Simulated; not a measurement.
Values are calculated unless marked as measured or tabulated.
Question: Species: neutral einsteinium. Configuration: [Xe] 4f14 5d10 5f11.5 6s1.5 6p6 7s2 (fractional occupations, a model configuration). Level of theory: Dirac Kohn-Sham, LDA (Slater exchange, Perdew-Wang correlation), spin-unpolarised, spherical densities, finite nucleus; open shells fill j = l - 1/2 first; Fermi nuclear charge, rms radius 5.85 fm (estimated from 0.836 A^(1/3) + 0.57 fm) (a radial shooting solver on a logarithmic mesh with Libxc functionals). Some entries of the table are withheld. Estimate them.

| orbital | occ. | eigenvalue (eV) | r(max) (bohr) | <r> (bohr) |
|---|---|---|---|---|
| 1s1/2 | 2 | -138487.8 | 0.007073 | 0.01221 |
| 2s1/2 | 2 | -26614.76 | 0.04328 | 0.05035 |
| 2p1/2 | 2 | -25776.02 | (1) | 0.04026 |
| 2p3/2 | 4 | -20232.75 | (2) | 0.05149 |
| 3s1/2 | 2 | -6870.447 | 0.1227 | 0.1316 |
| 3p1/2 | 2 | -6477.071 | 0.1129 | 0.1229 |
| 3p3/2 | 4 | -5175.609 | 0.1324 | 0.1430 |
| 3d3/2 | 4 | -4551.120 | 0.1011 | 0.1227 |
| 3d5/2 | 6 | -4298.868 | 0.1062 | 0.1285 |
| 4s1/2 | 2 | -1820.212 | 0.2721 | 0.2841 |
| 4p1/2 | 2 | -1637.022 | 0.2671 | 0.2809 |
| 4p3/2 | 4 | -1285.114 | 0.3041 | 0.3196 |
| 4d3/2 | 4 | -993.9872 | 0.2907 | 0.3134 |
| 4d5/2 | 6 | -931.1362 | 0.3010 | 0.3245 |
| 4f5/2 | 6 | -547.0980 | 0.2513 | 0.3077 |
| 4f7/2 | 8 | -529.7512 | 0.2557 | 0.3130 |
| 5s1/2 | 2 | -415.6359 | 0.5542 | 0.5784 |
| 5p1/2 | 2 | -340.1091 | 0.5655 | 0.5960 |
| 5p3/2 | 4 | -249.2873 | 0.6397 | 0.6777 |
| 5d3/2 | 4 | -138.4331 | 0.6785 | 0.7432 |
| 5d5/2 | 6 | -124.9932 | 0.7020 | 0.7714 |
| 6s1/2 | 1.5 | -57.8132 | 1.166 | 1.282 |
| 6p1/2 | 2 | -35.5228 | 1.264 | 1.432 |
| 6p3/2 | 4 | -21.7628 | 1.486 | 1.723 |
| 5f5/2 | 6 | -5.3610 | 0.8425 | 1.149 |
| 7s1/2 | 2 | -4.2364 | 3.206 | 3.841 |
| 5f7/2 | 5.5 | -3.5986 | 0.8610 | 1.204 |
| 7p1/2 | 0 | -1.4146 | (3) | 5.283 |
| 6d3/2 | 0 | -1.1517 | 2.273 | 3.542 |
| 7p3/2 | 0 | -0.7850 | (4) | 6.487 |
| 6d5/2 | 0 | -0.7315 | 2.517 | 4.040 |

Answer: 
(1) 2p1/2 r(max) (bohr): 0.03014
(2) 2p3/2 r(max) (bohr): 0.04003
(3) 7p1/2 r(max) (bohr): 4.272
(4) 7p3/2 r(max) (bohr): 5.251

Timing: the run behind this needed 0.24 s of wall time on one thread (processor not recorded).
